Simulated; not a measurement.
Exchange energies: the exact (Fock) value of the Kohn-Sham orbitals and density-functional approximations, as 100 (|E| - |E exact|)/|E exact|, negative where the magnitude is too small. Species: Pb4+ [Xe] 4f14 5d10; Rb27+ [Ne]. Method: non-relativistic Kohn-Sham, PBE, spin-polarised, spherical densities, point nucleus; computed with a radial shooting solver on a logarithmic mesh with Libxc functionals. Every spin shell is full or empty, so the densities are truly spherical. Functionals are evaluated on that one density, not self-consistently.

functional	Pb4+	Rb27+
exact (hartree)	-358.191	-59.4637
LDA	-3.80	-8.19
PBE	-0.37	-1.01
SOGGA	-1.82	-3.86
B86b	-0.03	-0.39
G96	+0.44	-0.09
EV93	-0.54	+0.72
revTPSS	-0.92	-0.87
r2SCAN	-0.20	-0.04
MS2	-0.69	-0.29
Tao-Mo	-0.86	-0.65

Cost: of two timed runs behind this, the shorter needed 0.06 s of wall time and the longer 0.18 s, on one thread (processor not recorded).
